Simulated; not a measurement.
Es II, 98 electrons, occupied as [Rn] 5f10 7s1 7p1 (not the ground configuration). Method: scalar-relativistic Kohn-Sham, PBE, spin-polarised, spherical densities, finite nucleus; open shells are filled with parallel spins first (spin-orbit coupling, left out, can overturn this in heavy ions); Fermi nuclear charge, rms radius 5.85 fm (estimated from 0.836 A^(1/3) + 0.57 fm); computed with a radial shooting solver on a logarithmic mesh with Libxc functionals.

Normalised radial functions P(r) = r R(r), r in bohr:

| r | 6s down |
|---|---|
| 0.00218 | 0.1272 |
| 0.002579 | 0.1350 |
| 0.003027 | 0.1412 |
| 0.003552 | 0.1456 |
| 0.004202 | 0.1476 |
| 0.004931 | 0.1459 |
| 0.005786 | 0.1399 |
| 0.00679 | 0.1284 |
| 0.008032 | 0.1094 |
| 0.009426 | 0.0836 |
| 0.01106 | 0.0500 |
| 0.01298 | 0.0088 |
| 0.01536 | -0.0414 |
| 0.01802 | -0.0929 |
| 0.02115 | -0.1433 |
| 0.02482 | -0.1859 |
| 0.02936 | -0.2133 |
| 0.03445 | -0.2133 |
| 0.04043 | -0.1798 |
| 0.04782 | -0.1047 |
| 0.05612 | 0.0002 |
| 0.06586 | 0.1220 |
| 0.07728 | 0.2332 |
| 0.09142 | 0.2998 |
| 0.1073 | 0.2808 |
| 0.1259 | 0.1654 |
| 0.1477 | -0.0285 |
| 0.1748 | -0.2534 |
| 0.2051 | -0.3988 |
| 0.2407 | -0.3954 |
| 0.2847 | -0.1994 |
| 0.3341 | 0.1172 |
| 0.3921 | 0.4327 |
| 0.4601 | 0.5973 |
| 0.5443 | 0.4990 |
| 0.6387 | 0.1540 |
| 0.7496 | -0.3192 |
| 0.8796 | -0.7554 |
| 1.041 | -1.0304 |
| 1.221 | -1.0694 |
| 1.433 | -0.9281 |
| 1.682 | -0.6901 |
| 1.989 | -0.4308 |
| 2.334 | -0.2352 |
| 2.739 | -0.1094 |
| 3.24 | -0.0406 |
| 3.803 | -0.0128 |
| 4.463 | -0.0032 |
| 5.237 | -0.0006 |
| 6.195 | -0.0001 |
| 7.27 | 0.0000 |
| 8.531 | 0.0000 |
| 10.01 | 0.0000 |
| 11.84 | 0.0000 |
| 13.9 | 0.0000 |

6s down: eigenvalue -70.292 eV, 5 radial nodes at r = 0.0134, 0.0561, 0.145, 0.316, 0.674 bohr, <r> = 1.27 bohr, 90 % of the charge inside 1.80 bohr.

The run behind this took 0.49 s on one thread (processor not recorded).
